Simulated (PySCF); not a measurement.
Broadened absorption spectrum of 3-chloropyridine

Compound: 3-chloropyridine, C5H4ClN.
Atom-mapped SMILES: `[Cl:1][c:2]1[cH:3][cH:4][cH:5][n:6][cH:7]1` (hydrogens: H8 on C3; H9 on C4; H10 on C5; H11 on C7)

Structure used (GFN2-xTB), in Å, numbered top down from 1:
```
atom  x, y, z in Å
Cl1    2.7868    0.9330   -0.0926
C2     1.1801    0.3041   -0.0406
C3     0.0900    1.1622   -0.0129
C4    -1.1775    0.6047    0.0288
C5    -1.2919   -0.7776    0.0423
N6    -0.2493   -1.5896    0.0159
C7     0.9608   -1.0688   -0.0253
H8     0.2345    2.2318   -0.0230
H9    -2.0549    1.2321    0.0507
H10   -2.2582   -1.2613    0.0766
H11    1.7851   -1.7680   -0.0459
```

Method: PySCF 2.14.0, density-fitted response routines, TDDFT PBE0/def2-SVPD, vertical, gas phase, core orbitals frozen in the response.

Computed states:

```
state  E (eV)       f
   S1    4.83  0.0041
   S2    5.14  0.0000
   S3    5.33   0.046
   S4    6.05   0.132
   S5    6.66  0.0000
   S6    6.95   0.124
   S7    6.96  0.0001
   S8    7.09   0.164
```

Each state is given a Gaussian of 0.5 eV full width at half maximum, with ε(max) = 2.175×10⁸ f / Δν̃ (Δν̃ the width in cm⁻¹). The width is an assumption, not a result. The curve ends short of the highest state used, and states not computed would add to its high-energy end.

**Question.** Give the broadened spectrum and its maxima.

**Answer.** 
E (eV), ε (L mol⁻¹ cm⁻¹) and a bar:
```
     4.08          0 
     4.19          2 
     4.29          8 
     4.40         28 
     4.50         65 
     4.61        134 #
     4.71        219 #
     4.82        352 #
     4.92        574 ##
     5.02        982 ####
     5.13       1649 #######
     5.23       2243 ##########
     5.34       2516 ###########
     5.44       2306 ##########
     5.55       1926 ########
     5.65       2037 #########
     5.76       3153 #############
     5.86       4907 #####################
     5.97       6666 ############################
     6.07       7078 ##############################
     6.18       5879 #########################
     6.28       3978 #################
     6.38       2327 ##########
     6.49       1652 #######
```

Maxima: 232 nm (5.34 eV), ε about 2500, made up of S3 (98%); 205 nm (6.05 eV), ε about 7100, made up of S4 (100%) (ε in L mol⁻¹ cm⁻¹; maxima over ε = 5, shares over 10%). At its high-energy end, 6.49 eV, the curve is still rising (ε about 1700, from S4 and S6).

**Question.** Does any computed singlet lie in the visible range?

**Answer.** No computed singlet lies in the visible range (380 to 750 nm); the lowest, at 257 nm, stands 1.57 eV above its violet end (3.26 eV).

**Question.** What would ε be at 6.05 eV, the highest of these maxima, with half the width (0.25 eV)?

**Answer.** About 14200 L mol⁻¹ cm⁻¹ against 7120, a factor of about 2.00; a lone state at its own centre would give exactly 2.

**Question.** On this curve, what absorbance would a 10⁻⁵ mol/L sample give at 280 nm over a 1 cm path?

**Answer.** 280 nm is 4.428 eV, where ε is about 36 L mol⁻¹ cm⁻¹, so A = ε c l ≈ 0.00036 (Beer–Lambert, with the gas-phase spectrum and the assumed width).

The TDDFT PBE0/def2-SVPD run behind this (11 atoms in its input) needed 22 s of wall time on one thread (processor not recorded).
